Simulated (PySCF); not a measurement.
Geometry:
| atom | x (Å) | y (Å) | z (Å) |
| --- | --- | --- | --- |
| C1 | 2.042 | -0.454 | 0.067 |
| C2 | 1.766 | 0.887 | -0.276 |
| C3 | 0.481 | 1.325 | -0.357 |
| N4 | -0.533 | 0.464 | -0.108 |
| C5 | -1.882 | 0.627 | -0.117 |
| C6 | -2.410 | -0.599 | 0.212 |
| N7 | -1.443 | -1.509 | 0.424 |
| C8 | -0.302 | -0.872 | 0.232 |
| C9 | 1.021 | -1.327 | 0.319 |
| H10 | 3.069 | -0.780 | 0.128 |
| H11 | 2.576 | 1.570 | -0.474 |
| H12 | 0.213 | 2.339 | -0.615 |
| H13 | -2.349 | 1.562 | -0.347 |
| H14 | -3.444 | -0.868 | 0.306 |
| H15 | 1.192 | -2.357 | 0.584 |

No relativistic terms, a single conformation, no solvent model. Geometry: GFN2-xTB; shieldings: GIAO PBE0/pcSseg-1; PySCF 2.14.

**Question.** List the cross peaks expected in HSQC, COSY and HMBC spectra.

**Answer.** 

HSQC (one-bond C–H):
```csv
δH,δC
8.38 (H12),128.6 (C3)
7.98 (H15),125.6 (C9)
7.94 (H14),141.9 (C6)
7.60 (H13),113.6 (C5)
7.39 (H10),127.6 (C1)
7.05 (H11),117.8 (C2)
```

COSY cross peaks (H two or three bonds apart, from the bond graph; peaks can be absent where the dihedral angle is near 90°):
```csv
δH,δH
8.38 (H12),7.05 (H11)
7.98 (H15),7.39 (H10)
7.94 (H14),7.60 (H13)
7.39 (H10),7.05 (H11)
```

HMBC (two and three bonds, from the bond graph):
```csv
δH,δC
8.38 (H12),"149.4 (C8), 127.6 (C1), 117.8 (C2), 113.6 (C5)"
7.98 (H15),"149.4 (C8), 127.6 (C1), 117.8 (C2)"
7.94 (H14),"149.4 (C8), 113.6 (C5)"
7.60 (H13),"149.4 (C8), 141.9 (C6), 128.6 (C3)"
7.39 (H10),"149.4 (C8), 128.6 (C3), 125.6 (C9), 117.8 (C2)"
7.05 (H11),"128.6 (C3), 127.6 (C1), 125.6 (C9)"
```

Shifts are taken against calculated references (same method and geometry level): 1H, 13C against TMS.

Short H···H contacts in this conformer between protons four or more bonds apart (candidates for NOE cross peaks, intensity ∝ r⁻⁶): H12···H13 2.69 Å.

Shifts are as computed. Against solution values, carbons near 30 ppm lie about +3 ppm off and those near 130 ppm about +5 ppm. Of 1211 compounds with measured shifts, 218 miss one by over three times the rms of a fit or turn the order of signals round; such compounds aren't used in these exercises.

Timing: the PBE0/pcSseg-1 NMR shielding run behind this (15 atoms in its input) needed 46 s on one thread (processor not recorded).
